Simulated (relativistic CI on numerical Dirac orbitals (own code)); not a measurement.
**One change at a time: Am70+**

Base calculation: Dirac-Coulomb-Breit CI, orbitals from a KLI potential per configuration, QED by a radiative potential, unscaled Slater integrals.

Configuration list (outside the closed core [Ne]): 3s2.3p6.3d7, 3s2.3p5.3d8, 3s2.3p4.3d9, 3s.3p6.3d8, 3p6.3d9, 3s.3p5.3d9, 3s2.3p6.3d6.4s, 3s2.3p6.3d6.4p, 3s2.3p4.3d8.4s, 3s2.3p6.3d6.4d, 3s2.3p5.3d7.4s, 3s2.3p4.3d8.4p, 3s2.3p6.3d6.4f, 3s2.3p5.3d7.4p, 3s2.3p6.3d5.4s2, 3s.3p6.3d7.4s. Levels of other configurations are missing.

Variants: (1) valence Slater integrals scaled by 0.9; (2) only the first 3 configurations. Shifts of the energy above 3s2.3p6.3d7 4F_9/2, in eV, for the lowest level and the first level of each name with at least 55 % of one term (blank where a level changes its place among those of its configuration and J or its character, or is not in the variant):

```tsv
Level	Base	Δ(1)	Δ(2)
3s2.3p6.3d7 4F_9/2	0.00	0.00	0.00
3s2.3p6.3d7 4F_7/2	222.16	+0.54	-0.11
3s2.3p6.3d7 2H_11/2	241.09	-1.80	-0.16
3s2.3p6.3d7 2F_7/2	253.06	-2.57	+0.06
3s2.3p6.3d7 2F_5/2	258.14	-3.06	+0.07
3s2.3p6.3d7 2D_3/2	285.21	-5.41	+0.12
3s2.3p6.3d7 4F_5/2	453.34	+0.13	-0.14
3s2.3p6.3d7 2H_9/2	464.48	-1.32	-0.20
3s2.3p5.3d8 4G°_11/2	703.43	+3.36	-0.22
3s2.3p5.3d8 2D°_5/2	720.16	+1.92	+0.48
3s2.3p5.3d8 4F°_9/2	729.48	+0.79	+0.44
3s2.3p5.3d8 2P°_1/2	747.41	-0.67	+0.63
3s2.3p5.3d8 2P°_3/2	768.43	-2.55	+1.17
3s2.3p5.3d8 4G°_9/2	935.99	+2.23	-0.06
3s2.3p5.3d8 2H°_11/2	963.19	-0.86	-0.06
3s2.3p5.3d8 2G°_9/2	991.33	-3.28	+0.46
3s2.3p5.3d8 2F°_5/2	1009.42	-4.82	+1.71
3s2.3p5.3d8 4D°_1/2	1198.90	-1.71	+1.21
3s2.3p4.3d9 4F_9/2	1459.45	+2.16	-0.18
3s2.3p4.3d9 2P_1/2	1473.60	+1.07	+0.24
3s2.3p4.3d9 2D_5/2	1499.83	-1.60	+0.24
3s2.3p4.3d9 4P_1/2	1716.23	-1.33	+0.38
```

At this charge energies of transitions that change n are usually good to better than 1 %, and those within a shell (Δn = 0) to a few per cent.

Ionisation energy from one configuration of each of the two ions, the ground ones as tabulated or assumed: base 8587.12 eV. The NIST ASD value (theoretical) is 8590 ± 60 eV.

LS names give the leading component of a level, which can be under half, so a name can repeat, a term be missing and a line seem to break the LS rules.

Timing: 3 timed runs behind this took 0.14 to 1.8 s of wall time each, on one thread (processor not recorded).
